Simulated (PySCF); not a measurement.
Se(NH2)2 (H4N2Se), SMILES N[Se]N. Atoms are numbered in the order given.

```xyz
7

Se     0.0000     0.0000    -0.4146
N     -1.5045     0.0000     0.6578
H     -1.6009     0.8337     1.2220
H     -1.6009    -0.8337     1.2220
N      1.5045     0.0000     0.6578
H      1.6009    -0.8337     1.2220
H      1.6009     0.8337     1.2220
```

Geometry optimised at B3LYP-D3(BJ)/def2-TZVP. Other conformers were not sampled.

Level of theory: ωB97X/def2-TZVPD (PySCF).

Mulliken values depend strongly on the basis, most of all with diffuse functions as here. ESP charges are fitted to the potential on shells at 1.4 to 2.0 van der Waals radii. Atomic charges (e):

```tsv
atom	Mulliken	ESP fit	meta-Löwdin	IAO
Se1	0.15	0.17	0.38	0.45
N2	-0.55	-0.76	-0.64	-0.75
H3	0.24	0.34	0.22	0.26
H4	0.24	0.34	0.22	0.26
N5	-0.55	-0.76	-0.64	-0.75
H6	0.24	0.34	0.22	0.26
H7	0.24	0.34	0.22	0.26
```
